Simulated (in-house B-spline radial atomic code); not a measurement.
Atomic self-consistent-field run: Ag7+. Method: Dirac-Kohn-Sham B97-1, spherical fractional occupations, Fermi nucleus of rms radius 4.5454 fm. Calculated with a radial B-spline atomic code at the basis-set limit.

Command:
```bash
python run_scf.py task.json out
```
Settings (nuclear radius in fm, mass in u):
```
Z                47
configuration    [Kr] 4d4
hamiltonian      dirac
method           b97_1
spin_polarised   False
nucleus          fermi
rms_radius       4.5454
atomic_mass      106.90509
speed_of_light   137.035999084
```

Output (hartree, bohr):
```
 radial grid: 66 intervals, B-splines of order 8, outer radius 13.5065 bohr

 iter        energy (Eh)    residual
    1       -5292.186848    8.42e-01
    2       -5300.652236    3.50e-01
    3       -5303.080009    9.57e-02
    4       -5303.247717    2.82e-02
    5       -5303.258083    1.09e-02
    6       -5303.260792    1.27e-03
    7       -5303.260812    2.58e-05
    8       -5303.260812    1.36e-06
    9       -5303.260812    5.45e-08

 total energy                     -5303.26081
 kinetic                            5550.3467
 electron-nucleus                 -12681.1440
 Hartree                            1972.7216
 exact exchange                      -29.8483
 exchange-correlation               -115.3368

 first-order corrections (not in the total)
   Gaunt                             3.9786
   retardation                      -0.4028
   frequency dependence             -0.0304
   self-energy                       2.6860
   Uehling                          -0.3336
   Wichmann-Kroll                    0.0062
   recoil                            0.0188

 orbital      occ     eigenvalue          <r>       <r^2>       <1/r>       <r^4>       r_max    small
 1s1/2      2.000      -937.4947    0.0311098  0.00130844     49.4334 4.45328e-06     0.02016  2.96e-02
 2s1/2      2.000      -142.6332     0.134505   0.0213875     11.3929 0.000789498      0.1141  6.21e-03
 2p1/2      2.000      -132.7790     0.114141    0.016004     11.3646 0.000515428     0.08822  6.22e-03
 2p3/2      4.000      -126.3319     0.119202    0.017326     10.6791 0.000593972     0.09247  5.97e-03
 3s1/2      2.000       -30.1161     0.367499    0.154597     3.99248   0.0366276      0.3325  1.75e-03
 3p1/2      2.000       -26.1950      0.35923    0.150052     3.89713    0.036253       0.319  1.70e-03
 3p3/2      4.000       -25.0452     0.369997    0.158961     3.73105   0.0405547      0.3289  1.63e-03
 3d3/2      4.000       -18.1309     0.342561    0.139777     3.56624    0.036483      0.2716  1.51e-03
 3d5/2      6.000       -17.8994     0.346021    0.142464      3.5232   0.0378002      0.2745  1.50e-03
 4s1/2      2.000        -7.9121     0.880874    0.873984     1.57331     1.11137      0.8116  4.74e-04
 4p1/2      2.000        -6.5983     0.926337    0.973103     1.47331     1.41215      0.8422  4.27e-04
 4p3/2      4.000        -6.3840     0.949835     1.02256     1.42582      1.5566      0.8642  4.11e-04
 4d3/2      1.600        -4.2235      1.08543     1.35712     1.20939      2.9258      0.9499  3.11e-04
 4d5/2      2.400        -4.1910       1.0936     1.37719     1.19851     3.00983      0.9574  3.07e-04
```

Cost of the run: 1.7 s on 1 thread of Arm Neoverse V2, with other jobs on the host.

For the Dirac Hamiltonian the kinetic term is c α·p + (β - 1)c².

Caution: exact exchange at fractional occupations of open shells leaves self-interaction of up to several eV.
